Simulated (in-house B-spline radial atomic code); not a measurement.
Radial electron density of Bh III (Bh2+), [Rn] 5f14 6d3 6f1 7s1. Level of theory: Dirac-Hartree-Fock, average of configuration, Fermi nucleus of rms radius 5.97332 fm; calculated with an all-electron radial atomic-structure program (B-spline basis).

Columns: r (bohr), 4πr²n(r) (electrons per bohr), bar.

```
0.000187    6.649 #
0.000239    9.449 ##
0.000305    13.17 ###
0.000391     18.2 ####
0.000499    24.69 #####
0.000638    33.15 #######
0.000816    43.98 #########
 0.00104    57.32 ############
 0.00133    73.79 ###############
  0.0017    93.15 ###################
 0.00218    115.2 ########################
 0.00279      138 ############################
 0.00356    159.2 #################################
 0.00455    176.1 ####################################
 0.00582    184.8 ######################################
 0.00744    183.2 ######################################
 0.00951    172.8 ###################################
  0.0122    160.5 #################################
  0.0155    157.7 ################################
  0.0199    172.5 ###################################
  0.0254    198.5 #########################################
  0.0325    214.7 ############################################
  0.0415      203 ##########################################
  0.0531    179.5 #####################################
  0.0679    183.9 ######################################
  0.0868    212.2 ###########################################
   0.111    204.7 ##########################################
   0.142    158.2 ################################
   0.181    149.7 ###############################
   0.232    166.5 ##################################
   0.296    127.7 ##########################
   0.379    73.48 ###############
   0.484    64.32 #############
   0.619    60.88 ############
   0.791    42.53 #########
    1.01    25.97 #####
    1.29    14.83 ###
    1.65    7.332 ##
    2.11     3.28 #
     2.7    1.383 
    3.45   0.5372 
    4.42   0.2703 
    5.65   0.2007 
    7.22   0.1138 
    9.23  0.03437 
    11.8 0.004464 
    15.1 0.0001924 
    19.3 2.079e-06
```

On this grid the curve has 4 maxima, near 0.00582, 0.0325, 0.0868, 0.232 bohr.

The 6f7/2 radial function P(r) = rR(r), positive near the nucleus, with its small component Q(r) (sign convention: Q ≈ (P' + κP/r)/2c):

```tsv
r (bohr)	P	Q
0.0254	0.0006225	-5.633e-05
0.0415	0.002916	-0.0002545
0.0679	0.01101	-0.0009195
0.111	0.02949	-0.002353
0.181	0.04492	-0.003603
0.296	0.01313	-0.002261
0.484	-0.05984	0.0009214
0.791	-0.06322	0.001684
1.29	0.03469	0.0003644
2.11	0.1923	-0.0006816
3.45	0.3882	-0.001258
5.65	0.4425	-0.001303
9.23	0.1853	-0.000529
15.1	0.01385	-3.911e-05
```

Cost: the calculation behind this took 1.6 s of wall time on one thread (processor not recorded).
